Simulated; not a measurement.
`C=N[SiH](O)[GaH2]` and `CO[SiH](O)[GaH2]` differ in one atom or group.

PBE0-D4/def2-TZVP geometries, multiplicity 1. Each molecule was computed in one conformer, which needn't be the lowest.

Scalar relativity is left out up to krypton.

| property | `C=N[SiH](O)[GaH2]` |
| --- | --- |
| LUMO energy (B3LYP/def2-TZVPP) / eV | -2.37 |
| HOMO–LUMO gap (PBE0/def2-TZVPP) / eV | 4.64 |
| HOMO energy (PBE0/def2-TZVPP) / eV | -6.75 |
| LUMO energy (PBE0/def2-TZVPP) / eV | -2.11 |
| size of the dipole moment (PBE/def2-TZVPP) / D | 1.28 |
| HOMO energy (PBE/def2-TZVPP) / eV | -5.54 |

Question: Give the same properties after the change, and the shifts. (Estimate.)

Answer: The calculation gave: 
```csv
property,`CO[SiH](O)[GaH2]`,shift
LUMO energy (B3LYP/def2-TZVPP) / eV,-2.27,0.10
HOMO–LUMO gap (PBE0/def2-TZVPP) / eV,5.15,0.51
HOMO energy (PBE0/def2-TZVPP) / eV,-7.16,-0.41
LUMO energy (PBE0/def2-TZVPP) / eV,-2.01,0.10
size of the dipole moment (PBE/def2-TZVPP) / D,1.30,0.02
HOMO energy (PBE/def2-TZVPP) / eV,-6.00,-0.46
```

With PBE0 the HOMO falls by 0.41 eV and the LUMO rises by 0.10 eV, so the gap widens by about 0.51 eV. PBE moves the HOMO by -0.46 eV and ωB97M-V by -0.36 eV. The zero-point energy changes by 31.8 kJ/mol with +3 modes. Dipoles are sizes alone; their direction can turn.

B3LYP here is the variant with VWN-RPA as its local correlation; programs differ in this.

Wall times of runs on species here (11 to 12 atoms): PBE0-D4/def2-TZVPP single point (2 runs), 6.5 to 9.5 s each on 2 threads, plus one NVIDIA H100 GPU for one of the runs; PBE0-D4/def2-TZVP vibrational analysis (2 runs), 1.9 to 2.2 min each on one NVIDIA H100 GPU, with 2 threads. The processor was AMD EPYC 7R13. The hosts and some GPUs were shared with other jobs. The program was a development build.
